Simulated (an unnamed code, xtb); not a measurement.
**Ranking isomers of CH9FOSi3**

5 gas-phase structures of CH9FOSi3, from a drawn sample of its isomers (lower ones may exist). Each was relaxed with GFN2-xTB; where two conformers were screened, the lower at r2SCAN-D4/def2-SVP is listed:

A. `CO[Si@@H](F)[SiH2][SiH3]`, a singlet
B. `CO[SiH2][SiH2][SiH2]F`, a singlet
C. `CO[SiH2][Si@@H](F)[SiH3]`, a singlet
D. `CO[Si](F)([SiH3])[SiH3]`, a singlet
E. `CO[Si@@H]([SiH3])[SiH2]F`, a singlet

Q: Estimate their order in r2SCAN-D4/def2-SVP energy at these geometries, lowest first.

A: Calculated order at r2SCAN-D4/def2-SVP: A (0.0), D (12.5), B (43.0), C (50.3), E (53.8) kJ/mol. Less than 1 kcal/mol parts C and E, so the order within that pair means little.

Energies above the lowest of each column, in kJ/mol; the last columns are at B3LYP-D3(BJ)/def2-SVP geometries:

```
structure  GFN2-xTB  HF/STO-3G  r2SCAN-D4/def2-SVP  B3LYP-D3(BJ)/def2-SVP  CCSD(T)/def2-SVP + ΔMP2/def2-TZVPP
        A       5.9        0.0                 0.0                    0.0                                 0.0
        D      12.2        4.0                12.5                   14.7                                16.1
        B       0.4       22.1                43.0                   29.7                                30.3
        C      10.6       28.8                50.3                   42.4                                44.7
        E       0.0       32.9                53.8                   42.3                                43.2
```

CCSD(T)/def2-SVP + ΔMP2/def2-TZVPP puts A lowest; GFN2-xTB picks E. CCSD(T)/def2-SVP + ΔMP2/def2-TZVPP orders those it was run on as A (0.0), D (16.1), B (30.3), E (43.2), C (44.7) kJ/mol. Less than 1 kcal/mol parts E and C, so the order within that pair means little. Flexible structures stand in one conformer each, not always the lowest. ΔMP2 is the change of the MP2 energy from the smaller to the larger basis.

Over these structures GFN2-xTB departs from r2SCAN-D4/def2-SVP by 23.1 kJ/mol on average once a common shift is removed. The r2SCAN-D4/def2-SVP energy: about 1.9 s on a shared host (unnamed code).

Hardware for the timed runs behind this: 2 threads of Intel Xeon Platinum 8488C (Sapphire Rapids). The machines were shared, and the unnamed code was a development build.
